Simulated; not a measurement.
`CBBO` + SiH₄ → `OBB[SiH3]` + CH₄  (formal exchange of groups at a B–C bond)

Isolated molecules relaxed with PBE0-D4/def2-TZVP; ΔE leaves out vibrations. CCSD(T)/CBS is the MP2 limit (def2-TZVPP, def2-QZVPP) plus CCSD(T) − MP2 in def2-TZVPP, frozen cores. This one scheme is used for every species. DFT in def2-TZVPP. One conformer a species, not always the lowest.

```csv
level,ΔE (kJ/mol),difference from CCSD(T)/CBS
r2SCAN-D4,-0.4,-3.3
PBE0-D4,-1.2,-4.1
r2SCAN0-D4,1.5,-1.4
BHLYP-D4,4.2,1.3
ωB97X-V,3.9,1.0
PBE,-2.4,-5.3
MP2/def2-TZVPP,7.5,4.6
CCSD(T)/def2-TZVPP,3.4,0.5
MP2/CBS(def2),7.0,4.1
CCSD/CBS(def2),3.6,0.7
CCSD(T)/CBS,2.9,0
```

Largest T1 diagnostic among the species: 0.014.

Leaving LDA and LC-ωPBE aside and taking each functional with its dispersion term where it has one, the values, not all of them listed here, spread over 11.2 kJ/mol, from B97M-V to ωB97M-V. LDA lies +4.1 kJ/mol from PBE without D4. From BLYP to BHLYP (50 % exact exchange), in def2-TZVPP and without D4, ΔE moves by +4.2 kJ/mol.

CCSD(T)/CBS has its own doubt, a few kJ/mol and more with outer-core shells, so smaller differences from it don't rank the levels.

Wall-clock times of runs on species here (5 to 10 atoms): PBE0-D4/def2-TZVPP single point (4 runs), 0.25 to 3.1 s each; PBE0-D4/def2-TZVP vibrational analysis (4 runs), 1.7 s to 2.2 min each. They ran on 2 threads of Arm Neoverse V1 or Arm Neoverse V2 (where recorded). Some hosts were shared, so the times are rough. The program was a development build.
